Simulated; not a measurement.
GeH3(NHEt) (C2H9GeN). Charge 0, multiplicity 1. Geometry r2SCAN-D4/def2-SVP.

Cartesian coordinates in Å:
```
Ge -0.627 -2.071 -0.186
H -1.718 -2.555 -1.151
H 0.746 -2.650 -0.559
H -0.976 -2.526 1.254
N -0.513 -0.247 -0.390
C 0.421 0.512 0.430
C 0.613 1.921 -0.114
H -1.424 0.209 -0.438
H 0.121 0.571 1.501
H 1.391 -0.018 0.420
H 0.961 1.887 -1.158
H 1.344 2.484 0.487
H -0.337 2.482 -0.094
```

The 6-31G sets use Cartesian d functions. LC-ωPBE has ω = 0.4 bohr⁻¹.

**Question.** Estimate the orbital energies around the gap (eV) with HF/6-31G, PBE-D4/def2-TZVPD, r2SCAN-D4/def2-TZVPD, PBE0-D4/def2-TZVPD, LC-ωPBE/def2-TZVP.

**Answer.** 
| orbital | HF/6-31G | PBE-D4/def2-TZVPD | r2SCAN-D4/def2-TZVPD | PBE0-D4/def2-TZVPD | LC-ωPBE/def2-TZVP |
| --- | --- | --- | --- | --- | --- |
| HOMO−5 | -14.06 | -8.94 | -9.28 | -10.42 | -13.35 |
| HOMO−4 | -13.67 | -8.78 | -9.11 | -10.20 | -13.06 |
| HOMO−3 | -12.81 | -8.19 | -8.52 | -9.52 | -12.33 |
| HOMO−2 | -12.68 | -8.06 | -8.39 | -9.42 | -12.24 |
| HOMO−1 | -12.40 | -7.94 | -8.23 | -9.26 | -12.01 |
| HOMO | -9.80 | -5.32 | -5.56 | -6.66 | -9.37 |
| LUMO | 3.60 | -0.57 | -0.03 | 0.14 | 2.72 |
| LUMO+1 | 4.89 | -0.11 | 0.61 | 0.58 | 3.60 |
| LUMO+2 | 5.22 | 0.22 | 0.96 | 0.86 | 3.85 |
| LUMO+3 | 5.93 | 0.44 | 1.07 | 1.10 | 4.00 |
| LUMO+4 | 6.69 | 0.76 | 1.45 | 1.46 | 4.31 |
| LUMO+5 | 7.42 | 0.89 | 1.55 | 1.58 | 4.44 |

Timing: 5 timed runs behind this (inputs of 13 atoms) took 0.3 to 2.4 s of wall time each (median 1.4 s), on 4 threads of Intel Xeon 6975P-C. Among them: LC-wPBE/def2-TZVP single point, 1.3 s; PBE-D4/def2-TZVPD single point, 1.4 s; PBE0-D4/def2-TZVPD single point, 1.9 s; r2SCAN-D4/def2-TZVPD single point, 2.4 s. This isn't a like-for-like benchmark. The hosts were shared, so the times are rough. The program was a development build.
